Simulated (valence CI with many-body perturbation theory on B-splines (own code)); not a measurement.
The numbers below are computed, except where a source is named.
## Hyperfine factors and g values of At¹³⁺

Level of theory: relativistic CI+MBPT: four valence electrons over a frozen Dirac-Fock core [Xe] 4f14, a basis of 9 s, 9 p, 10 d, 8 f, 5 g, 3 h, 1 i functions for each j, with the one-electron correlation potential Σ1 (screened to all orders), the two-electron term Σ2, the three-electron term Σ3, Breit, model QED; selected single and double excitations, second order for the rest (own B-spline code, finite nucleus).

No measured spectrum was set against this ion. As an estimate, terms of the open shell hold to 2 to 4 % of their energy, and close levels can change places. The list stops below the first excitations out of the core. Only levels of the ground parity were solved; by the run's estimate the other parity begins above the list, which can be wrong where configurations are misplaced.

A/g_I is the dipole constant over the nuclear g factor μ/I (μ in nuclear magnetons, uniformly magnetised nucleus), B/Q the quadrupole constant per barn. Both hold the static response of the core; the bare values leave it out. Large factors of s and p1/2 electrons are usually good to 5 to 10 %; those of open d and f shells near neutrality can be off by tens of per cent, and small factors of p3/2, d and f electrons come from cancelling terms and can be off by a factor of two or in sign, in half-filled shells by more. B is blank for J = 1/2, where it vanishes, and for nearly pure S terms. Energies count from the lowest level. Levels with J = 0 are left out.

Levels are named by their leading jj configuration (3d3/2^4 stands for four electrons in 3d with j = 3/2), which in mixed levels can hold well under half, so a name can repeat and another be missing. Letters in brackets count levels of one name in rising energy.

| Level | E (eV) | g | A/g_I (MHz) | A/g_I bare | B/Q (MHz/b) | B/Q bare |
| --- | --- | --- | --- | --- | --- | --- |
| (5d3/2^3 5d5/2) J=1 | 3.539 | 1.499 | -2000 | -426 | 1460 | 1280 |
| (5d3/2^3 5d5/2) J=2 | 5.367 | 1.353 | 445 | 1780 | 2610 | 2280 |
| (5d3/2^3 5d5/2) J=4 | 5.783 | 1.122 | 3040 | 3670 | -602 | -739 |
| (5d3/2^3 5d5/2) J=3 | 6.141 | 1.256 | 1810 | 2920 | 1390 | 1130 |
| (5d3/2^2 5d5/2^2) J=4 [a] | 9.275 | 1.158 | 2330 | 2990 | -1870 | -1790 |
| (5d3/2^2 5d5/2^2) J=2 [a] | 9.525 | 1.075 | 1920 | 1990 | 3130 | 2850 |
| (5d3/2^2 5d5/2^2) J=3 [a] | 9.649 | 1.068 | 2660 | 2890 | 824 | 741 |
| (5d3/2^2 5d5/2^2) J=5 | 10.445 | 1.082 | 3050 | 3450 | 3550 | 3110 |
| (5d3/2^2 5d5/2^2) J=1 | 10.833 | 1.198 | 2630 | 3600 | 181 | 117 |
| (5d3/2^2 5d5/2^2) J=6 | 11.047 | 1.091 | 3160 | 3640 | 4180 | 3640 |
| (5d3/2^2 5d5/2^2) J=4 [b] | 11.748 | 1.032 | 3690 | 3960 | -1470 | -1260 |
| (5d3/2^2 5d5/2^2) J=3 [b] | 11.834 | 1.131 | 3070 | 3760 | 1420 | 1250 |
| (5d3/2^2 5d5/2^2) J=2 [b] | 11.900 | 1.121 | 2800 | 3350 | 1240 | 1080 |
| (5d3/2 5d5/2^3) J=4 [a] | 13.899 | 1.228 | 1590 | 2480 | 3010 | 2710 |
| (5d3/2^2 5d5/2^2) J=2 [c] | 13.956 | 1.020 | 4400 | 4780 | -327 | -348 |
| (5d3/2 5d5/2^3) J=3 [a] | 14.999 | 1.136 | 1770 | 2170 | 624 | 648 |
| (5d3/2^2 5d5/2^2) J=4 [c] | 15.598 | 1.107 | 2380 | 2760 | 1030 | 865 |
| (5d3/2 5d5/2^3) J=1 [a] | 15.839 | 0.848 | 4530 | 3910 | 1490 | 1270 |
| (5d3/2 5d5/2^3) J=5 | 15.870 | 1.149 | 2360 | 2970 | -2590 | -2340 |
| (5d3/2 5d5/2^3) J=6 | 16.142 | 1.074 | 3070 | 3420 | 5400 | 4890 |
| (5d3/2^2 5d5/2^2) J=2 [d] | 16.168 | 1.296 | 1490 | 2740 | -1370 | -1170 |
| (5d3/2 5d5/2^3) J=2 [a] | 17.433 | 0.998 | 3900 | 4020 | 3360 | 2920 |
| (5d3/2 5d5/2^3) J=3 [b] | 17.660 | 1.089 | 2910 | 3320 | 2130 | 2040 |
| (5d3/2 5d5/2^3) J=3 [c] | 19.861 | 1.065 | 3340 | 3700 | 5310 | 4670 |
| (5d3/2 5d5/2^3) J=1 [b] | 19.883 | 1.453 | -1060 | 517 | -2330 | -2030 |
| (5d3/2 5d5/2^3) J=4 [b] | 20.256 | 1.035 | 3490 | 3720 | 5020 | 4580 |
| (5d3/2 5d5/2^3) J=2 [b] | 20.601 | 1.107 | 2940 | 3440 | -3580 | -3140 |
| (5d5/2^4) J=4 | 21.688 | 1.163 | 1950 | 2540 | -4440 | -3910 |
| (5d5/2^4) J=2 | 23.970 | 1.023 | 2880 | 2880 | -156 | -200 |

The run behind this took 3.5 min of wall time on one thread of Arm Neoverse V1. The host was shared with other jobs, which can slow a run.
